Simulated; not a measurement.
Consider the redistribution: `OB(O)CF` + `C=CC[O][AlH2]` → `C=CCOB(O)O` + `F[CH2][AlH2]`.

Computed with an electronic-structure code on PBE0-D4/def2-TZVP structures; ΔE is electronic, products minus reactants. CCSD(T)/CBS is the MP2 limit (def2-TZVPP, def2-QZVPP) plus CCSD(T) − MP2 in def2-TZVPP, frozen cores. Functionals use def2-TZVPP. B3LYP here is the variant with VWN-RPA as its local correlation; programs differ in this. Each species was taken in one conformer, which may not be the lowest.

```csv
level,ΔE (kJ/mol),difference from CCSD(T)/CBS
r2SCAN-D4,24.3,0.0
ωB97X-V,23.9,-0.4
B2PLYP,26.7,2.4
r2SCAN,24.3,0.0
PBE0,20.6,-3.7
B3LYP,24.3,0.0
MP2/def2-TZVPP,29.0,4.7
CCSD(T)/def2-TZVPP,25.2,0.9
HF/def2-QZVPP,21.3,-3.0
SCS-MP2/def2-QZVPP,27.8,3.5
CCSD(T)/CBS,24.3,0
```

Largest T1 diagnostic among the species: 0.013.

In def2-TZVPP, CCSD(T) changes the Hartree–Fock value by +4.4 kJ/mol (the triples alone add +0.6 kJ/mol) and MP2 changes it by +8.2 kJ/mol.

CCSD(T)/CBS has its own doubt, a few kJ/mol and more with outer-core shells, so smaller differences from it don't rank the levels.

Wall times of runs on species here: PBE0-D4/def2-TZVP vibrational analysis (2 runs), 45 s to 2.3 min each. They ran on 2 threads of Arm Neoverse V1. Shared hosts; development build.
